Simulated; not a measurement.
`[BH2][Zn][NH2]` + `O[SiH3]` → `[NH2][Zn][O][SiH3]` + BH₃ at 400 K and 1 bar (cleavage of the Zn–B bond).

Program: an electronic-structure code. Geometries: PBE0-D4/def2-TZVP. ΔE: electronic, gas phase. CCSD(T)/CBS adds triple-zeta CCSD(T) − MP2 to the extrapolated MP2 energy (def2 sets, frozen cores). This one scheme is used for every species. Scalar relativity is left out up to krypton. One conformer a species, not always the lowest.

```
             species  CCSD(T)/CBS energy (Eh)  H − E (kJ/mol)  S (J/(mol·K))
    `[BH2][Zn][NH2]`              -1860.24610           141.9          339.8
           `O[SiH3]`               -366.69042           120.0          276.4
`[NH2][Zn][O][SiH3]`              -2200.41345           175.7          408.4
                 BH₃                -26.55200            82.6          199.4
```

H − E and S are ideal-gas, rigid-rotor, harmonic terms from PBE0-D4/def2-TZVP, for one conformer and one mirror image of each species. 1 Eh = 2625.50 kJ/mol, R = 8.31446 J/(mol·K).

Question: By hand: ΔE, ΔH, ΔS and ΔG.

Answer: ΔE = (-2200.41345) + (-26.55200) − (-1860.24610) − (-366.69042) = -0.02893 Eh = -76.0 kJ/mol. Δ(H − E) = 175.7 + 82.6 − 141.9 − 120.0 = -3.6, so ΔH = -79.6 kJ/mol. ΔS = 408.4 + 199.4 − 339.8 − 276.4 = -8.4 J/(mol·K). ΔG = -79.6 − 400 × (-8.4)/1000 = -76.2 kJ/mol.

Question: By hand: the equilibrium constant, and the temperature at which ΔG would vanish if ΔH and ΔS stayed fixed.

Answer: log₁₀ K = −ΔG/(RT ln 10) = 10.0. ΔG = 0 at ΔH/ΔS = 9476 K, far beyond where these terms or the molecules hold.

The number of gas molecules stays the same, so ΔS is small and ΔH decides. A doubt of 5 kJ/mol in ΔE shifts log₁₀ K by 0.7 here. Other conformers and mirror images would add mixing entropy, several J/(mol·K) or more a flexible species. Modes under 60 cm⁻¹, often nearly free rotors, make the harmonic entropy too high. These are equilibria of isolated gas molecules and say nothing of rates. Largest T1 diagnostic: 0.016 (customary marks: 0.02 for closed shells, 0.045 for open ones).

Wall-clock times of runs on species here (4 to 9 atoms): PBE0-D4/def2-TZVP relaxation (4 runs), 2 s to 2.1 min each; PBE0-D4/def2-TZVP vibrational analysis (4 runs), 3.5 s to 1.9 min each. They ran on 2 to 4 threads of Arm Neoverse V1 (where recorded). Some hosts were shared with other jobs. The program was a development build.
